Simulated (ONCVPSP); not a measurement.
# calcium (Ca): ONCV pseudisation with PBE, fully relativistic reference atom.

The input file (ONCVPSP 4.0.1):

```
# ATOM AND REFERENCE CONFIGURATION
# atsym  z   nc   nv     iexc    psfile
  Ca 20.00    4    2        4      upf
#
#   n    l    f
    1    0    2.00
    2    0    2.00
    2    1    6.00
    3    0    2.00
    3    1    6.00
    4    0    2.00
#
# PSEUDOPOTENTIAL AND OPTIMIZATION
# lmax
    2
#
#   l,   rc,      ep,       ncon, nbas, qcut
    0    3.00    0.00    4    8    2.60
    1    1.20    0.00    3    6    5.60
    2    3.00    0.05    4    7    3.50
#
# LOCAL POTENTIAL
# lloc, lpopt,  rc(5),   dvloc0
    4    5    0.85    4.00
#
# VANDERBILT-KLEINMAN-BYLANDER PROJECTORs
# l, nproj, debl
    0    2    4.00
    1    1    3.20
    2    2    2.50
#
# MODEL CORE CHARGE
# icmod, fcfact, rcfact
    0    0.00    0.00
#
# LOG DERIVATIVE ANALYSIS
# epsh1, epsh2, depsh
   -3.00    5.00    0.02
#
# OUTPUT GRID
# rlmax, drl
    6.00    0.01
#
# TEST CONFIGURATIONS
# ncnf
    4
# nvcnf
#   n    l    f
    2
    3    1    6.00
    4    0    1.00
#
    2
    3    1    6.00
    4    0    0.00
#
    2
    3    1    6.00
    4    0    1.50
#
    3
    3    1    6.00
    4    0    1.50
    3    2    0.50
#
```

Command:

```bash
oncvpspr.x < Ca.dat > Ca.out
```

Resulting log (shortened: citation, most of the input echo, consistency checks and plot data are left out):

```
ONCVPSP  (Optimized Norm-Conservinng Vanderbilt PSeudopotential)
relativistic version 4.0.1

#   n    l    f        energy (Ha)
    1    0    2.00    -1.4511737D+02
    2    0    2.00    -1.5225035D+01
    2    1    6.00    -1.2253468D+01    -1.2388959D+01
    3    0    2.00    -1.7303870D+00
    3    1    6.00    -1.0244593D+00    -1.0385584D+00
    4    0    2.00    -1.3840621D-01

Reference configufation results
  iterations    22
  all-electron total energy (Ha)   -6.80329684D+02

Begin loop to  construct optimized pseudo wave functions
and semi-local pseudopoentials for all angular momenta

   Wellstate for l =  0  n =  8 kap= -1
     eigenvalue =   3.8616
     asymptotic potential =   4.3616
     half-point radius =  5.3599

Calculating optimized projector #   1

 for l=   0

    Fraction of norm inside rc  0.259604
    Optimizing pswf for qcut=   2.60 a_B^-1,  ecut=   3.37 Ha
    Residual kinetic energy error=  7.35D-06 Ha

    Energy error per electron        Cutoff
         Ha          eV             Ha
         0.01000     0.27211        1.07
         0.00100     0.02721        1.98
         0.00010     0.00272        2.61
         0.00001     0.00027        3.58

Calculating optimized projector #   2

 for l=   0

    Fraction of norm inside rc  0.152422
    Optimizing pswf for qcut=   2.60 a_B^-1,  ecut=   3.37 Ha
    Residual kinetic energy error=  3.63D-01 Ha

    Energy error per electron        Cutoff
         Ha          eV             Ha
         0.01000     0.27211       21.81
         0.00100     0.02721       26.26
         0.00010     0.00272       33.11
         0.00001     0.00027       46.32

Calculating optimized projector #   1

 for l=   1

    Fraction of norm inside rc  0.497624
    Optimizing pswf for qcut=   5.62 a_B^-1,  ecut=  15.77 Ha
    Residual kinetic energy error=  3.72D-04 Ha

    Energy error per electron        Cutoff
         Ha          eV             Ha
         0.01000     0.27211       10.27
         0.00100     0.02721       13.80
         0.00010     0.00272       62.99
         0.00001     0.00027      109.56

Calculating optimized projector #   1

 for l=   1

    Fraction of norm inside rc  0.503841
    Optimizing pswf for qcut=   5.62 a_B^-1,  ecut=  15.77 Ha
    Residual kinetic energy error=  3.60D-04 Ha

    Energy error per electron        Cutoff
         Ha          eV             Ha
         0.01000     0.27211       10.41
         0.00100     0.02721       13.90
         0.00010     0.00272       60.64
         0.00001     0.00027      107.94

WARNING wellstate: localized bound state found for n= 3 l= 2
WARNING this state with energy -0.07133364
WARNING will be used for the first projector

   Wellstate for l =  2  n =  6 kap= -3
     eigenvalue =   2.4287
     asymptotic potential =   2.9287
     half-point radius =  4.7672

Calculating optimized projector #   1

 for l=   2

    Fraction of norm inside rc  0.739609
    Optimizing pswf for qcut=   3.50 a_B^-1,  ecut=   6.12 Ha
    Residual kinetic energy error=  7.62D-03 Ha

    Energy error per electron        Cutoff
         Ha          eV             Ha
         0.01000     0.27211        5.90
         0.00100     0.02721       16.03
         0.00010     0.00272       19.92
         0.00001     0.00027       27.65

Calculating optimized projector #   2

 for l=   2

    Fraction of norm inside rc  0.252289
    Optimizing pswf for qcut=   3.50 a_B^-1,  ecut=   6.12 Ha
    Residual kinetic energy error=  4.15D-01 Ha

    Energy error per electron        Cutoff
         Ha          eV             Ha
         0.01000     0.27211       22.81
         0.00100     0.02721       26.83
         0.00010     0.00272       34.99
         0.00001     0.00027       53.26

   Wellstate for l =  2  n =  3 kap=  2
     eigenvalue =   0.0500

   Wellstate for l =  2  n =  6 kap=  2
     eigenvalue =   2.4280

Calculating optimized projector #   1

 for l=   2

    Fraction of norm inside rc  0.741669
    Optimizing pswf for qcut=   3.50 a_B^-1,  ecut=   6.12 Ha
    Residual kinetic energy error=  7.68D-03 Ha

    Energy error per electron        Cutoff
         Ha          eV             Ha
         0.01000     0.27211        5.90
         0.00100     0.02721       16.05
         0.00010     0.00272       19.93
         0.00001     0.00027       27.67

Calculating optimized projector #   2

 for l=   2

    Fraction of norm inside rc  0.252443
    Optimizing pswf for qcut=   3.50 a_B^-1,  ecut=   6.12 Ha
    Residual kinetic energy error=  4.17D-01 Ha

    Energy error per electron        Cutoff
         Ha          eV             Ha
         0.01000     0.27211       22.81
         0.00100     0.02721       26.83
         0.00010     0.00272       35.00
         0.00001     0.00027       53.28

Construct Vanderbilt / Kleinmman-Bylander projectors

B matrix Hermiticity error, ll=  0  kap= -1
   1   2   -3.2510D-05

  Orthonormal projector coefficients  9.7450E+00  1.0995E+00

B matrix Hermiticity error, ll=  2  kap= -3
   1   2    4.4822D-05

  Orthonormal projector coefficients -8.7732E+00 -1.8670E+00

B matrix Hermiticity error, ll=  2  kap=  2
   1   2    4.5104D-05

  Orthonormal projector coefficients -8.7461E+00 -1.8682E+00

 Orthonormal scalar projector coefficients, l =  1
  3.0709E+00  7.2946E-05

 Orthonormal spin-orbit projector coefficients, l =  1
  3.4522E-02 -1.2978E-02

 Orthonormal scalar projector coefficients, l =  2
 -8.7624E+00 -1.8675E+00 -2.0372E-06 -3.0514E-08

 Orthonormal spin-orbit projector coefficients, l =  2
 -1.2908E-02  1.8263E-03  7.1379E-04 -2.6867E-05

Pseudoatom total energy  -22.008281

Diagnostic tests using Vanderbilt-Kleinman-Bylander pseudopotentials
  relativistic with J = L +/- 1/2 projectors

   l  kap   rcore       rmatch      e in        delta e    norm test   slope test

   0  -1   3.0171041   3.1087099  -0.1384062  -0.0000001   0.9999904   0.9999862
   0  -1   3.0171041   3.1087099   3.8615938   0.0000034   1.0000509   1.0000509

   1  -2   1.2008846   1.2373460  -1.0244593   0.0000211   1.0000033   1.0001729
   1   1   1.2008846   1.2373460  -1.0385584   0.0000500   1.0000073   1.0001009

   2  -3   3.0171041   3.1087099  -0.0713336  -0.0000008   0.9999242   0.9999232
   2   2   3.0171041   3.1087099  -0.0719542  -0.0000003   0.9999225   0.9999089
   2  -3   3.0171041   3.1087099   2.4286664   0.0000146   0.9999625   0.9999625
   2   2   3.0171041   3.1087099   2.4280821   0.0000148   0.9999620   0.9999620

Diagnostic tests using Vanderbilt-Kleinman-Bylander pseudopotentials
  relativistic with scalar and spin-orbit non-local projectors

   l  kap   rcore       rmatch      e in        delta e    norm test   slope test

   0  -1   3.0171041   3.1087099  -0.1384062  -0.0000001   0.9999904   0.9999862
   0  -1   3.0171041   3.1087099   3.8615938   0.0000034   1.0000509   1.0000509

   1  -2   1.2008846   1.2373460  -1.0244593   0.0000144   1.0000028   1.0001557
   1   1   1.2008846   1.2373460  -1.0385584   0.0000433   1.0000068   1.0000843

   2  -3   3.0171041   3.1087099  -0.0713336  -0.0000003   0.9999232   0.9999273
   2   2   3.0171041   3.1087099  -0.0719542   0.0000002   0.9999214   0.9999130
   2  -3   3.0171041   3.1087099   2.4286664   0.0000152   0.9999629   0.9999629
   2   2   3.0171041   3.1087099   2.4280821   0.0000154   0.9999624   0.9999624

Ghost test for J = L + 1/2

 Testing for bound ghosts
   n   l    E NL Schr. Eq   E Basis Diag.   E Cutoff

   1   0       -0.138406       -0.135427     28.57

   2   1       -1.024438       -1.018842     67.98

       2                       -0.865853     28.34  WARNING - GHOST(-)
   3   2       -0.071334       -0.070354     28.34

 Testing for highly-localized positive-energy ghosts
       l    <radius>/rc     E Basis Diag.   E Cutoff

       0        0.259098        0.000893     28.57  WARNING - GHOST(+)

       0        0.955001        4.480174     28.57  WARNING - GHOST(+)

Ghost test for J = L - 1/2

 Testing for bound ghosts
   n   l    E NL Schr. Eq   E Basis Diag.   E Cutoff

   1   0       -0.138406       -0.135427     28.57

   2   1       -1.038508       -1.033173     67.98

       2                       -0.836519     28.34  WARNING - GHOST(-)
   3   2       -0.071955       -0.070993     28.34

 Testing for highly-localized positive-energy ghosts
       l    <radius>/rc     E Basis Diag.   E Cutoff

       0        0.259098        0.000893     28.57  WARNING - GHOST(+)

       0        0.955001        4.480174     28.57  WARNING - GHOST(+)

Test configuration 0

   n   l kap    f        eae           eps        diff
   1   0  -1  2.0000 -145.11737075
   2   0  -1  2.0000  -15.22503503
   2   1  -2  4.0000  -12.25346774
   2   1   1  2.0000  -12.38895909
   3   0  -1  2.0000   -1.73038703
   3   1  -2  4.0000   -1.02445930   -1.02443824    2.11E-05
   3   1   1  2.0000   -1.03855841   -1.03850841    5.00E-05
   4   0  -1  2.0000   -0.13840621   -0.13840631   -9.59E-08

    Total energies and differences
      AE_ref= -6.80329684E+02  AE_tst= -6.80329684E+02  dif=  0.00E+00
      PS_ref= -2.20082809E+01  PS_tst= -2.20082809E+01  dif= -1.42E-14
      PSP excitation error=  1.42E-14

Test configuration 1

psatom_r: WARNING lschvkbb convergence error n,l,kap,iter=   1   0  -1

ea(ii),et,emin,emax -1.678514E-01 -1.721177E-01 -1.721177E-01 -1.721177E-01
run_config_r: WARNING for fully non-local PS atom,
 WARNING no output for configuration 2

Test configuration 2

psatom_r: WARNING lschvkbb convergence error n,l,kap,iter=   1   0  -1

ea(ii),et,emin,emax -1.616275E-01 -1.693060E-01 -1.693060E-01 -1.693060E-01
run_config_r: WARNING for fully non-local PS atom,
 WARNING no output for configuration 3

Test configuration 3

psatom_r: WARNING lschvkbb convergence error n,l,kap,iter=   1   0  -1

ea(ii),et,emin,emax -1.692827E-01 -1.712356E-01 -1.712356E-01 -1.712356E-01
run_config_r: WARNING for fully non-local PS atom,
 WARNING no output for configuration 4

Test configuration 4

psatom_r: WARNING lschvkbb convergence error n,l,kap,iter=   1   0  -1

ea(ii),et,emin,emax -1.692827E-01 -1.712356E-01 -1.712356E-01 -1.712356E-01
run_config_r: WARNING for fully non-local PS atom,
 WARNING no output for configuration 5
```

Note: ghosts flagged at negative energy: d5/2 at -23.6 eV, d3/2 at -22.8 eV; GHOST(+) flagged for s at 0.02 eV, s at 121.9 eV. A true bound ghost makes a file unfit for plane-wave use.

The run took about 3.9 s on one core of a shared server CPU.
